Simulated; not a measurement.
Reactions of CH5FGeO2 (`C[O][GeH]([OH])[F]`).

Computed with an electronic-structure code on PBE0-D4/def2-TZVP structures; ΔE is electronic, products minus reactants. CCSD(T)/CBS is the MP2 limit (def2-TZVPP, def2-QZVPP) plus CCSD(T) − MP2 in def2-TZVPP, frozen cores. This one scheme is used for every species. Functionals use def2-TZVPP. For Ge outer-core shells are correlated without core-valence functions, which leaves a few kJ/mol of doubt a bond. Scalar relativity is left out up to krypton. Each species was taken in one conformer, which may not be the lowest.

```json
{"reaction": "`C[O][GeH]([OH])[F]` + H₂ → `[OH][GeH2][F]` + CH₃OH", "HF/CBS(def2) (kJ/mol)": "19", "B2PLYP (kJ/mol)": "30", "CCSD(T)/CBS(def2) (kJ/mol)": "33"}
{"reaction": "`C[O][GeH]([OH])[F]` → `C[O][Ge][F]` + H₂O", "HF/CBS(def2) (kJ/mol)": "92", "B2PLYP (kJ/mol)": "67", "CCSD(T)/CBS(def2) (kJ/mol)": "73"}
{"reaction": "`C[O][GeH]([OH])[F]` + H₂O → `C[O][GeH]([OH])[OH]` + H–F", "HF/CBS(def2) (kJ/mol)": "42", "B2PLYP (kJ/mol)": "35", "CCSD(T)/CBS(def2) (kJ/mol)": "31"}
{"reaction": "`C[O][GeH]([OH])[F]` → `OC(F)[O][GeH3]`", "HF/CBS(def2) (kJ/mol)": "184", "B2PLYP (kJ/mol)": "184", "CCSD(T)/CBS(def2) (kJ/mol)": "185"}
{"reaction": "`C[O][GeH]([OH])[F]` + HCl → `C[O][GeH]([OH])[Cl]` + H–F", "HF/CBS(def2) (kJ/mol)": "7", "B2PLYP (kJ/mol)": "0", "CCSD(T)/CBS(def2) (kJ/mol)": "-8"}
{"reaction": "`C[O][GeH]([OH])[F]` → `C[O][GeH]` + `OF`", "HF/CBS(def2) (kJ/mol)": "680", "B2PLYP (kJ/mol)": "633", "CCSD(T)/CBS(def2) (kJ/mol)": "646"}
{"reaction": "`C[O][GeH]([OH])[F]` + CH₃OH → `C[O][GeH]([OH])[O]C` + H–F", "HF/CBS(def2) (kJ/mol)": "48", "B2PLYP (kJ/mol)": "37", "CCSD(T)/CBS(def2) (kJ/mol)": "26"}
{"reaction": "`C[O][GeH]([OH])[F]` + H–F → `[OH][GeH]([F])[F]` + CH₃OH", "HF/CBS(def2) (kJ/mol)": "-41", "B2PLYP (kJ/mol)": "-31", "CCSD(T)/CBS(def2) (kJ/mol)": "-21"}
{"reaction": "`C[O][GeH]([OH])[F]` + `[SiH3]SCS` → `C[O][GeH]([F])[SH]` + `OCS[SiH3]`", "HF/CBS(def2) (kJ/mol)": "29", "B2PLYP (kJ/mol)": "27", "CCSD(T)/CBS(def2) (kJ/mol)": "31"}
{"reaction": "`C[O][GeH]([OH])[F]` + NH₃ → `[NH2][GeH]([OH])[F]` + CH₃OH", "HF/CBS(def2) (kJ/mol)": "25", "B2PLYP (kJ/mol)": "25", "CCSD(T)/CBS(def2) (kJ/mol)": "24"}
```

Largest T1 diagnostic: 0.016, for `C[O][GeH]`.

Wall times of runs on species here (2 to 14 atoms): CCSD(T)/def2-QZVPP single point (8 runs), 0.15 to 87 s each on 2 threads, plus one NVIDIA H100 GPU for one of the runs; CCSD(T)/def2-TZVPP single point (20 runs), 0.1 s to 7.9 min each on 2 to 4 threads, plus one NVIDIA H100 GPU for 5 of the runs; PBE0-D4/def2-TZVP relaxation (20 runs), 0.15 s to 1.8 min each on 2 to 4 threads, plus one NVIDIA H100 GPU for 3 of the runs; PBE0-D4/def2-TZVP vibrational analysis (16 runs), 0.15 s to 3.5 min each on 2 to 4 threads. They ran on various AMD EPYC, Arm Neoverse and Intel Xeon processors (where recorded). Some hosts and some GPUs were shared, so the times are rough. The program was a development build.
